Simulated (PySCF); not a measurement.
Isomers of C6H12OSi2, mass 156.043 u with the commonest isotopes. Method used: PBE0/pcSseg-1 in PySCF (dipole) on a GFN2-xTB geometry, gas phase. One conformer each, none proved a minimum here; rigid rotors.

Problem. Order these by rotational constant C, largest first.
A. `[CH3:1][C:2]1=[C:3]2[SiH2:4][O:5][SiH2:6][C@H:7]2[CH2:8][CH2:9]1` with C2–C3–Si4–O5 149°, C3–Si4–O5–Si6 2°, Si4–O5–Si6–C7 10°, O5–Si6–C7–C8 -138°
B. `[CH3:1][CH2:2][C:3]1=[C:4]([CH2:5][CH:6]=[O:7])[SiH2:8][SiH2:9]1` with C1–C2–C3–C4 -162°, C3–C4–C5–C6 84°, C4–C5–C6–O7 -102°
C. `[CH3:1][CH2:2][C:3](=[O:4])[Si@@H:5]1[CH:6]=[CH:7][CH2:8][SiH2:9]1` with C1–C2–C3–O4 -6°, C2–C3–Si5–C6 36°
D. `[O:1]=[C:2]1[CH2:3][CH:4](/[C:5]([SiH3:6])=[CH:7]/[SiH3:8])[CH2:9]1` with C3–C4–C5–Si6 47°, O1–C2–C3–C4 169°, C2–C3–C4–C5 131°, C3–C4–C9–C2 -8°, O1–C2–C9–C4 -169°
E. `[CH3:1][C:2]#[C:3]/[CH:4]=[CH:5]\[CH2:6][SiH2:7][O:8][SiH3:9]` with C4–C5–C6–Si7 97°, C5–C6–Si7–O8 -179°
F. `[CH3:1][CH2:2][Si@H:3]1[C:4](=[O:5])[CH:6]=[C:7]1[CH2:8][SiH3:9]` with C1–C2–Si3–C4 -159°, C6–C7–C8–Si9 -100°

Solution. A (713.9 MHz), C (651.8 MHz), B (629.4 MHz), F (557.5 MHz), D (487.7 MHz), E (405.3 MHz).

Problem. Order these by radius of gyration √(Σ m r²/M), smallest first.
A. `[CH3:1][CH2:2][C:3]1=[C:4]([SiH2:5][CH:6]=[O:7])[CH2:8][SiH2:9]1` with C1–C2–C3–C4 115°, C3–C4–Si5–C6 -16°, C4–Si5–C6–O7 118°
B. `[O:1]=[C:2]1[CH2:3][CH:4](/[C:5]([SiH3:6])=[CH:7]/[SiH3:8])[CH2:9]1` with C3–C4–C5–Si6 47°, O1–C2–C3–C4 169°, C2–C3–C4–C5 131°, C3–C4–C9–C2 -8°, O1–C2–C9–C4 -169°
C. `[CH3:1][CH2:2][C:3](=[O:4])[Si@@H:5]1[CH:6]=[CH:7][CH2:8][SiH2:9]1` with C1–C2–C3–O4 -6°, C2–C3–Si5–C6 36°
D. `[CH3:1][C:2]#[C:3]/[CH:4]=[CH:5]\[CH2:6][SiH2:7][O:8][SiH3:9]` with C4–C5–C6–Si7 97°, C5–C6–Si7–O8 -179°
E. `[CH3:1][CH2:2][C:3]1=[C:4]([CH2:5][CH:6]=[O:7])[SiH2:8][SiH2:9]1` with C1–C2–C3–C4 -162°, C3–C4–C5–C6 84°, C4–C5–C6–O7 -102°
F. `[CH3:1][CH2:2][Si@H:3]1[C:4](=[O:5])[CH:6]=[C:7]1[CH2:8][SiH3:9]` with C1–C2–Si3–C4 -159°, C6–C7–C8–Si9 -100°
G. `[CH3:1][C:2]1=[C:3]2[SiH2:4][O:5][SiH2:6][C@H:7]2[CH2:8][CH2:9]1` with C2–C3–Si4–O5 149°, C3–Si4–O5–Si6 2°, Si4–O5–Si6–C7 10°, O5–Si6–C7–C8 -138°

Solution. G (2.160 Å), E (2.329 Å), C (2.387 Å), A (2.440 Å), F (2.478 Å), B (2.614 Å), D (2.878 Å).

Problem. Order these by rotational constant A, smallest first.
A. `[CH3:1][CH2:2][Si@H:3]1[C:4](=[O:5])[CH:6]=[C:7]1[CH2:8][SiH3:9]` with C1–C2–Si3–C4 -159°, C6–C7–C8–Si9 -100°
B. `[O:1]=[C:2]1[CH2:3][CH:4](/[C:5]([SiH3:6])=[CH:7]/[SiH3:8])[CH2:9]1` with C3–C4–C5–Si6 47°, O1–C2–C3–C4 169°, C2–C3–C4–C5 131°, C3–C4–C9–C2 -8°, O1–C2–C9–C4 -169°
C. `[CH3:1][CH2:2][C:3]1=[C:4]([SiH2:5][CH:6]=[O:7])[CH2:8][SiH2:9]1` with C1–C2–C3–C4 115°, C3–C4–Si5–C6 -16°, C4–Si5–C6–O7 118°
D. `[CH3:1][C:2]#[C:3]/[CH:4]=[CH:5]\[CH2:6][SiH2:7][O:8][SiH3:9]` with C4–C5–C6–Si7 97°, C5–C6–Si7–O8 -179°
E. `[CH3:1][CH2:2][C:3]1=[C:4]([CH2:5][CH:6]=[O:7])[SiH2:8][SiH2:9]1` with C1–C2–C3–C4 -162°, C3–C4–C5–C6 84°, C4–C5–C6–O7 -102°
F. `[CH3:1][CH2:2][C:3](=[O:4])[Si@@H:5]1[CH:6]=[CH:7][CH2:8][SiH2:9]1` with C1–C2–C3–O4 -6°, C2–C3–Si5–C6 36°
G. `[CH3:1][C:2]1=[C:3]2[SiH2:4][O:5][SiH2:6][C@H:7]2[CH2:8][CH2:9]1` with C2–C3–Si4–O5 149°, C3–Si4–O5–Si6 2°, Si4–O5–Si6–C7 10°, O5–Si6–C7–C8 -138°

Solution. A (1236 MHz), E (1294 MHz), D (1578 MHz), C (1628 MHz), G (1826 MHz), F (1925 MHz), B (2042 MHz).

```tsv
SMILES	point group	Ia (u·Å²)	Ib (u·Å²)	Ic (u·Å²)	κ	μa (D)	μb (D)	μc (D)
CC#C/C=C\C[SiH2]O[SiH3]	C1	320.32	1017.75	1246.80	-0.84	0.04	0.77	0.55
CC[Si@H]1C(=O)C=C1C[SiH3]	C1	408.83	601.77	906.53	-0.17	2.73	3.10	1.05
CCC1=C([SiH2]C=O)C[SiH2]1	C1	310.44	647.70	899.92	-0.59	2.56	0.30	1.14
O=C1CC(/C([SiH3])=C/[SiH3])C1	C1	247.49	849.32	1036.33	-0.86	2.11	0.37	1.12
CCC(=O)[Si@@H]1C=CC[SiH2]1	C1	262.57	740.73	775.41	-0.95	2.17	2.23	1.15
CC1=C2[SiH2]O[SiH2][C@H]2CC1	C1	276.83	471.84	707.89	-0.36	2.38	0.63	0.20
CCC1=C(CC=O)[SiH2][SiH2]1	C1	390.43	499.48	802.90	0.15	1.39	1.01	1.13
CCC1=C[SiH2][SiH2]C=CO1	C1	257.50	636.37	801.78	-0.75	0.91	0.25	0.11
```

Time and hardware: 8 timed runs behind this (PBE0/pcSseg-1 NMR shielding; inputs of 21 atoms) took 70 s to 3.4 min of wall time each (median 94 s), on one thread of various Arm Neoverse and Intel Xeon processors. The hosts were shared with other jobs.
